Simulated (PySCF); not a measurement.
PySCF input for ethylenediamine cation (C2H8N2), SMILES NCCN (connectivity only; charge and spin as stated), charge +1, multiplicity 2, ωB97X/def2-TZVP. Geometry optimised at PBE0-D3(BJ)/def2-SVP. The multiplicity is an assumed one; no other spin state was optimised. One conformer was computed; it need not be the lowest.

```python
import numpy as np
from pyscf import gto, scf, dft, lo
from pyscf.data import radii
from pyscf.prop.polarizability import uks as pol

mol = gto.M(
    atom='''
    N     0.10733016   -1.87330128   -0.00000000
    C    -0.55124501   -0.67908728    0.00000000
    C     0.55124501    0.67908728   -0.00000000
    N    -0.10733016    1.87330128    0.00000000
    H     0.43600384   -2.29803206    0.86209030
    H     0.43600383   -2.29803206   -0.86209030
    H    -1.13772910   -0.51210472   -0.91228711
    H    -1.13772909   -0.51210472    0.91228712
    H     1.13772910    0.51210472    0.91228711
    H     1.13772909    0.51210472   -0.91228712
    H    -0.43600384    2.29803206   -0.86209030
    H    -0.43600383    2.29803206    0.86209030
    ''',
    basis='def2-TZVP',
    charge=1,
    spin=1,
    max_memory=1600,
    verbose=4,
)
mf = dft.UKS(mol, xc='wb97x').density_fit(auxbasis='def2-universal-jkfit')
mf.grids.level = 3
mf.conv_tol = 1e-10
mf.max_cycle = 100
mf.kernel()
fine, coarse = mf.grids, dft.Grids(mol).set(level=1).build(with_non0tab=True)
for _ in range(3):  # follow internal instabilities
    mf.grids = coarse
    mo, _, stable, _ = mf.stability(return_status=True, nroots=4)
    mf.grids = fine
    if stable:
        break
    mf.kernel(mf.make_rdm1(mo, mf.mo_occ))
mf.analyze()

# [left out here: the lines that compute and print the populations, bond orders and multipoles]
```

It prints:

```
PySCF version 2.14.0

[INPUT] verbose = 4
[INPUT] num. atoms = 12
[INPUT] num. electrons = 33
[INPUT] charge = 1
[INPUT] spin (= nelec alpha-beta = 2S) = 1
[INPUT] symmetry False subgroup None
[INPUT] Mole.unit = angstrom
[INPUT] Symbol           X                Y                Z      unit          X                Y                Z       unit  Magmom
[INPUT]  1 N      0.107330160000  -1.873301280000   0.000000000000 AA    0.202824607306  -3.540026367997   0.000000000000 Bohr   0.0
[INPUT]  2 C     -0.551245010000  -0.679087280000   0.000000000000 AA   -1.041702096433  -1.283288973876   0.000000000000 Bohr   0.0
[INPUT]  3 C      0.551245010000   0.679087280000   0.000000000000 AA    1.041702096433   1.283288973876   0.000000000000 Bohr   0.0
[INPUT]  4 N     -0.107330160000   1.873301280000   0.000000000000 AA   -0.202824607306   3.540026367997   0.000000000000 Bohr   0.0
[INPUT]  5 H      0.436003840000  -2.298032060000   0.862090300000 AA    0.823927846859  -4.342651218870   1.629114561644 Bohr   0.0
[INPUT]  6 H      0.436003830000  -2.298032060000  -0.862090300000 AA    0.823927827961  -4.342651218870  -1.629114561644 Bohr   0.0
[INPUT]  7 H     -1.137729100000  -0.512104720000  -0.912287110000 AA   -2.149996402948  -0.967737667897  -1.723972784871 Bohr   0.0
[INPUT]  8 H     -1.137729090000  -0.512104720000   0.912287120000 AA   -2.149996384051  -0.967737667897   1.723972803768 Bohr   0.0
[INPUT]  9 H      1.137729100000   0.512104720000   0.912287110000 AA    2.149996402948   0.967737667897   1.723972784871 Bohr   0.0
[INPUT] 10 H      1.137729090000   0.512104720000  -0.912287120000 AA    2.149996384051   0.967737667897  -1.723972803768 Bohr   0.0
[INPUT] 11 H     -0.436003840000   2.298032060000  -0.862090300000 AA   -0.823927846859   4.342651218870  -1.629114561644 Bohr   0.0
[INPUT] 12 H     -0.436003830000   2.298032060000   0.862090300000 AA   -0.823927827961   4.342651218870   1.629114561644 Bohr   0.0

nuclear repulsion = 130.912585744233
number of shells = 76
number of NR pGTOs = 248
number of NR cGTOs = 172
basis = def2-TZVP
ecp = {}


******** <class 'pyscf.df.df_jk.DFUKS'> ********
method = DFUKS
initial guess = minao
damping factor = 0
level_shift factor = 0
DIIS = <class 'pyscf.scf.diis.CDIIS'>
diis_start_cycle = 1
diis_space = 8
diis_damp = 0
SCF conv_tol = 1e-10
SCF conv_tol_grad = None
SCF max_cycles = 100
direct_scf = False
number electrons alpha = 17  beta = 16
XC library pyscf.dft.libxc version 7.1.2
    S. Lehtola, C. Steigemann, M. J. T. Oliveira, and M. A. L. Marques,  SoftwareX 7, 1–5 (2018)
XC functionals = wb97x
    J.-D. Chai and M. Head-Gordon,  J. Chem. Phys. 128, 084106 (2008)
radial grids:
    Treutler-Ahlrichs [JCP 102, 346 (1995); DOI:10.1063/1.469408] (M4) radial grids

becke partition: Becke, JCP 88, 2547 (1988); DOI:10.1063/1.454033
pruning grids: <function nwchem_prune>
grids dens level: 3
symmetrized grids: False
atomic radii adjust function: <function treutler_atomic_radii_adjust>
small_rho_cutoff = 0
Set gradient conv threshold to 1e-05
tot grids = 134504
******** <class 'pyscf.df.df.DF'> ********
auxbasis = def2-universal-jkfit
Create RSH-DF object <pyscf.df.df.DF object> for omega=0.3
******** <class 'pyscf.df.df.DF'> ********
auxbasis = auxmol.basis = def2-universal-jkfit
init E= -190.878429795654
  alpha nocc = 17  HOMO = -0.19673627295839  LUMO = 0.0594654787646941
  beta  nocc = 16  HOMO = -0.313650238449426  LUMO = -0.196736272958411

WARN: HOMO -0.19673627295839 >= LUMO -0.196736272958411

cycle= 1 E= -190.220016811157  delta_E= 0.658  |g|= 0.204  |ddm|= 1.64
  alpha nocc = 17  HOMO = -0.553938552366116  LUMO = -0.0780846500778089
  beta  nocc = 16  HOMO = -0.572683577076528  LUMO = -0.297745857376061
  HOMO = -0.553938552366  LUMO = -0.297745857376  gap/eV = 6.97136
cycle= 2 E= -190.241734372452  delta_E= -0.0217  |g|= 0.126  |ddm|= 0.303
  alpha nocc = 17  HOMO = -0.529556433115406  LUMO = -0.0627588796871601
  beta  nocc = 16  HOMO = -0.555594377351948  LUMO = -0.266759696221389
  HOMO = -0.529556433115  LUMO = -0.266759696221  gap/eV = 7.15106
cycle= 3 E= -190.248369642525  delta_E= -0.00664  |g|= 0.0373  |ddm|= 0.0948
  alpha nocc = 17  HOMO = -0.526738681663634  LUMO = -0.0585335570104435
  beta  nocc = 16  HOMO = -0.547079178016528  LUMO = -0.259142233820501
  HOMO = -0.526738681664  LUMO = -0.259142233821  gap/eV = 7.28167
cycle= 4 E= -190.249098469437  delta_E= -0.000729  |g|= 0.0123  |ddm|= 0.0473
  alpha nocc = 17  HOMO = -0.529912437784052  LUMO = -0.058729693202911
  beta  nocc = 16  HOMO = -0.54988230243789  LUMO = -0.260883988007667
  HOMO = -0.529912437784  LUMO = -0.260883988008  gap/eV = 7.32064
cycle= 5 E= -190.249169008775  delta_E= -7.05e-05  |g|= 0.00317  |ddm|= 0.0123
  alpha nocc = 17  HOMO = -0.529580409900692  LUMO = -0.0583840715188261
  beta  nocc = 16  HOMO = -0.548903128482689  LUMO = -0.259622480992423
  HOMO = -0.529580409901  LUMO = -0.259622480992  gap/eV = 7.34593
[...]
pop of  1 C 4px       0.00026 | 0.00019
pop of  1 C 4py       0.00055 | 0.00028
pop of  1 C 4pz       0.00026 | 0.00024
pop of  1 C 3dxy      0.00209 | 0.00086
pop of  1 C 3dyz      0.00010 | 0.00009
pop of  1 C 3dz^2     0.00111 | 0.00120
pop of  1 C 3dxz      0.00082 | 0.00080
pop of  1 C 3dx2-y2    0.00129 | 0.00170
pop of  1 C 4dxy      0.00003 | 0.00003
pop of  1 C 4dyz      0.00011 | 0.00010
pop of  1 C 4dz^2     0.00012 | 0.00002
pop of  1 C 4dxz      0.00013 | 0.00013
pop of  1 C 4dx2-y2    0.00014 | 0.00017
pop of  1 C 4f-3      0.00007 | 0.00011
pop of  1 C 4f-2      0.00004 | 0.00006
pop of  1 C 4f-1      0.00007 | 0.00006
pop of  1 C 4f+0      0.00001 | 0.00001
pop of  1 C 4f+1      0.00058 | 0.00051
pop of  1 C 4f+2      0.00003 | 0.00003
pop of  1 C 4f+3      0.00027 | 0.00020
pop of  2 C 1s        0.99996 | 0.99996
pop of  2 C 2s        0.51739 | 0.51195
pop of  2 C 3s        0.00145 | 0.00133
pop of  2 C 4s        0.00078 | 0.00058
pop of  2 C 5s        0.00008 | 0.00006
pop of  2 C 2px       0.52487 | 0.44886
pop of  2 C 2py       0.45559 | 0.41146
pop of  2 C 2pz       0.58638 | 0.58614
pop of  2 C 3px       0.00214 | 0.00227
pop of  2 C 3py       0.00282 | 0.00203
pop of  2 C 3pz       0.00158 | 0.00148
pop of  2 C 4px       0.00026 | 0.00019
pop of  2 C 4py       0.00055 | 0.00028
pop of  2 C 4pz       0.00026 | 0.00024
pop of  2 C 3dxy      0.00209 | 0.00086
pop of  2 C 3dyz      0.00010 | 0.00009
pop of  2 C 3dz^2     0.00111 | 0.00120
pop of  2 C 3dxz      0.00082 | 0.00080
pop of  2 C 3dx2-y2    0.00129 | 0.00170
pop of  2 C 4dxy      0.00003 | 0.00003
pop of  2 C 4dyz      0.00011 | 0.00010
pop of  2 C 4dz^2     0.00012 | 0.00002
pop of  2 C 4dxz      0.00013 | 0.00013
pop of  2 C 4dx2-y2    0.00014 | 0.00017
pop of  2 C 4f-3      0.00007 | 0.00011
pop of  2 C 4f-2      0.00004 | 0.00006
pop of  2 C 4f-1      0.00007 | 0.00006
pop of  2 C 4f+0      0.00001 | 0.00001
pop of  2 C 4f+1      0.00058 | 0.00051
pop of  2 C 4f+2      0.00003 | 0.00003
pop of  2 C 4f+3      0.00027 | 0.00020
pop of  3 N 1s        0.99996 | 0.99997
pop of  3 N 2s        0.61963 | 0.60702
pop of  3 N 3s        0.00128 | 0.00125
pop of  3 N 4s        0.00047 | 0.00044
pop of  3 N 5s        0.00002 | 0.00001
pop of  3 N 2px       0.84917 | 0.63526
pop of  3 N 2py       0.70056 | 0.57429
pop of  3 N 2pz       0.64300 | 0.63456
pop of  3 N 3px       0.00618 | 0.00358
pop of  3 N 3py       0.00362 | 0.00254
pop of  3 N 3pz       0.00111 | 0.00104
pop of  3 N 4px       0.00025 | 0.00017
pop of  3 N 4py       0.00021 | 0.00023
pop of  3 N 4pz       0.00063 | 0.00061
pop of  3 N 3dxy      0.00083 | 0.00117
pop of  3 N 3dyz      0.00033 | 0.00030
pop of  3 N 3dz^2     0.00107 | 0.00123
pop of  3 N 3dxz      0.00055 | 0.00052
pop of  3 N 3dx2-y2    0.00052 | 0.00056
pop of  3 N 4dxy      0.00007 | 0.00005
pop of  3 N 4dyz      0.00010 | 0.00010
pop of  3 N 4dz^2     0.00003 | 0.00002
pop of  3 N 4dxz      0.00003 | 0.00002
pop of  3 N 4dx2-y2    0.00005 | 0.00003
pop of  3 N 4f-3      0.00013 | 0.00014
pop of  3 N 4f-2      0.00017 | 0.00021
pop of  3 N 4f-1      0.00036 | 0.00035
pop of  3 N 4f+0      0.00004 | 0.00005
pop of  3 N 4f+1      0.00022 | 0.00021
pop of  3 N 4f+2      0.00003 | 0.00004
pop of  3 N 4f+3      0.00020 | 0.00021
pop of  4 H 1s        0.34774 | 0.35821
pop of  4 H 2s        0.00378 | 0.00388
pop of  4 H 3s        0.00253 | 0.00250
pop of  4 H 2px       0.00053 | 0.00029
pop of  4 H 2py       0.00034 | 0.00021
pop of  4 H 2pz       0.00024 | 0.00025
pop of  5 H 1s        0.34774 | 0.35821
pop of  5 H 2s        0.00378 | 0.00388
pop of  5 H 3s        0.00253 | 0.00250
pop of  5 H 2px       0.00053 | 0.00029
pop of  5 H 2py       0.00034 | 0.00021
pop of  5 H 2pz       0.00024 | 0.00025
pop of  6 H 1s        0.42354 | 0.40985
pop of  6 H 2s        0.00314 | 0.00315
pop of  6 H 3s        0.00157 | 0.00153
pop of  6 H 2px       0.00020 | 0.00023
pop of  6 H 2py       0.00005 | 0.00005
pop of  6 H 2pz       0.00037 | 0.00030
pop of  7 H 1s        0.42354 | 0.40985
pop of  7 H 2s        0.00314 | 0.00315
pop of  7 H 3s        0.00157 | 0.00153
pop of  7 H 2px       0.00020 | 0.00023
pop of  7 H 2py       0.00005 | 0.00005
pop of  7 H 2pz       0.00037 | 0.00030
pop of  8 H 1s        0.42354 | 0.40985
pop of  8 H 2s        0.00314 | 0.00315
pop of  8 H 3s        0.00157 | 0.00153
pop of  8 H 2px       0.00020 | 0.00023
pop of  8 H 2py       0.00005 | 0.00005
pop of  8 H 2pz       0.00037 | 0.00030
pop of  9 H 1s        0.42354 | 0.40985
pop of  9 H 2s        0.00314 | 0.00315
pop of  9 H 3s        0.00157 | 0.00153
pop of  9 H 2px       0.00020 | 0.00023
pop of  9 H 2py       0.00005 | 0.00005
pop of  9 H 2pz       0.00037 | 0.00030
pop of  10 H 1s        0.34774 | 0.35821
pop of  10 H 2s        0.00378 | 0.00388
pop of  10 H 3s        0.00253 | 0.00250
pop of  10 H 2px       0.00053 | 0.00029
pop of  10 H 2py       0.00034 | 0.00021
pop of  10 H 2pz       0.00024 | 0.00025
pop of  11 H 1s        0.34774 | 0.35821
pop of  11 H 2s        0.00378 | 0.00388
pop of  11 H 3s        0.00253 | 0.00250
pop of  11 H 2px       0.00053 | 0.00029
pop of  11 H 2py       0.00034 | 0.00021
pop of  11 H 2pz       0.00024 | 0.00025
In total            17.00000 | 16.00000
 [note: PySCF takes these on meta-Lowdin orbitals]
 ** Mulliken atomic charges   ( Nelec_alpha | Nelec_beta ) **
charge of  0N =     -0.29704  (     3.83085      3.46619 )
charge of  1C =     -0.07402  (     3.10110      2.97293 )
charge of  2C =     -0.07402  (     3.10110      2.97293 )
charge of  3N =     -0.29704  (     3.83085      3.46619 )
charge of  4H =      0.27951  (     0.35516      0.36534 )
charge of  5H =      0.27951  (     0.35516      0.36534 )
charge of  6H =      0.15602  (     0.42887      0.41510 )
charge of  7H =      0.15602  (     0.42887      0.41510 )
charge of  8H =      0.15602  (     0.42887      0.41510 )
charge of  9H =      0.15602  (     0.42887      0.41510 )
charge of  10H =      0.27951  (     0.35516      0.36534 )
charge of  11H =      0.27951  (     0.35516      0.36534 )

WARN: System has nonzero charge 1; the dipole moment is origin-dependent.
Location of origin: [0. 0. 0.]

Dipole moment(X, Y, Z, Debye):  0.00000,  0.00000, -0.00000
Mulliken charges [-0.3814 -0.0949 -0.0949 -0.3814  0.3035  0.3035  0.1847  0.1847  0.1847
  0.1847  0.3035  0.3035] spin [ 0.3557  0.1214  0.1214  0.3557 -0.0084 -0.0084  0.0199  0.0199  0.0199
  0.0199 -0.0084 -0.0084]
lowdin charges [ 0.0657 -0.2606 -0.2606  0.0657  0.1935  0.1935  0.1539  0.1539  0.1539
  0.1539  0.1935  0.1935] spin [0.3033 0.1687 0.1687 0.3033 0.0021 0.0021 0.0119 0.0119 0.0119 0.0119
 0.0021 0.0021]
meta_lowdin charges [-0.297  -0.074  -0.074  -0.297   0.2795  0.2795  0.156   0.156   0.156
  0.156   0.2795  0.2795] spin [ 0.3647  0.1282  0.1282  0.3647 -0.0102 -0.0102  0.0138  0.0138  0.0138
  0.0138 -0.0102 -0.0102]
bond order N1-C2: Mayer 1.255, Wiberg (Lowdin) 1.740
bond order N1-C3: Mayer 0.026, Wiberg (Lowdin) 0.164
bond order C2-C3: Mayer 0.618, Wiberg (Lowdin) 0.854
bond order N1-N4: Mayer 0.117, Wiberg (Lowdin) 0.099
bond order C2-N4: Mayer 0.026, Wiberg (Lowdin) 0.164
bond order C3-N4: Mayer 1.255, Wiberg (Lowdin) 1.740
bond order N1-H5: Mayer 0.890, Wiberg (Lowdin) 0.917
bond order N1-H6: Mayer 0.890, Wiberg (Lowdin) 0.917
bond order C2-H7: Mayer 0.948, Wiberg (Lowdin) 0.862
bond order C2-H8: Mayer 0.948, Wiberg (Lowdin) 0.862
bond order C3-H9: Mayer 0.948, Wiberg (Lowdin) 0.862
bond order C3-H10: Mayer 0.948, Wiberg (Lowdin) 0.862
bond order N4-H11: Mayer 0.890, Wiberg (Lowdin) 0.917
bond order N4-H12: Mayer 0.890, Wiberg (Lowdin) 0.917
dipole / D [ 0.  0. -0.] traceless quadrupole (Buckingham) / D A [[-10.1072  -6.6043   0.    ]
 [ -6.6043  13.3304  -0.    ]
 [  0.      -0.      -3.2232]]
ESP charges [-0.6978 -0.0172 -0.0172 -0.6978  0.4261  0.4261  0.1814  0.1814  0.1814
  0.1814  0.4261  0.4261]
Isotropic polarizability 59.6611841876
Polarizability anisotropy 78.9436190835
```

The run converged.
